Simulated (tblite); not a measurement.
Compound: C₆H₈NPS.
Cartesian coordinates in Å at the GFN2-xTB level; atoms count from 1:
```
atom  x, y, z in Å
C1     3.2187    0.7368    0.6565
S2     2.6901   -0.6541   -0.3846
C3     0.9283   -0.5211   -0.4367
C4     0.2359    0.5795    0.0559
N5    -1.0767    0.7038    0.0598
C6    -1.9026   -0.1952   -0.4153
C7    -3.3643    0.1192   -0.2882
P8    -1.4528   -1.7227   -1.1771
C9     0.2617   -1.5937   -1.0149
H10    3.0699    1.6786    0.1360
H11    2.6799    0.7157    1.5991
H12    4.2781    0.5771    0.8330
H13    0.7582    1.4282    0.4754
H14   -3.4927    1.1620   -0.0106
H15   -3.8842   -0.0809   -1.2233
H16   -3.8137   -0.5057    0.4838
H17    0.8593   -2.4154   -1.3923
```

Computed with GFN2-xTB (tblite): harmonic, unscaled wavenumbers at the GFN2-xTB geometry, gas phase. Errors from tens to a few hundred cm⁻¹ against measured bands are possible. One conformer, not necessarily the lowest. The optimisation stopped once no atom felt more than 0.01 eV/Å.

Lowest wavenumbers of the output (negative numbers stand for imaginary wavenumbers):
```
mode    cm-1
  1     -36.3
  2      38.4
  3      77.3
  4     174.5
  5     207.7
  6     218.4
  7     263.7
  8     319.1
```

Problem. Is this structure a minimum?

Solution. Not by this Hessian. 1 mode is imaginary beyond 20i (36i cm⁻¹), so at this level the point lies at or near a first-order saddle. The curvature is small, so loose convergence or finite differences may be the whole cause.

Problem. Which atoms move in the imaginary mode?

Solution. 36i: H15 (methyl hydrogen) 36 %, H16 (methyl hydrogen) 36 %, H14 (methyl hydrogen) 26 %. These are shares of the mass-weighted motion.

Problem. What is the remedy?

Solution. Step along that mode in both directions, optimise again with tighter thresholds and repeat the frequencies. The zero-point energy of this point (78.2 kcal/mol) counts the 44 real modes alone, and thermal corrections from it aren't those of a minimum.

Cost: the GFN2-xTB harmonic vibrations run behind this (17 atoms in its input) took 0.63 s of wall time on one thread of Intel Xeon 6975P-C, with a peak memory of 0.18 GiB. The host was shared with other jobs, which can slow a run.
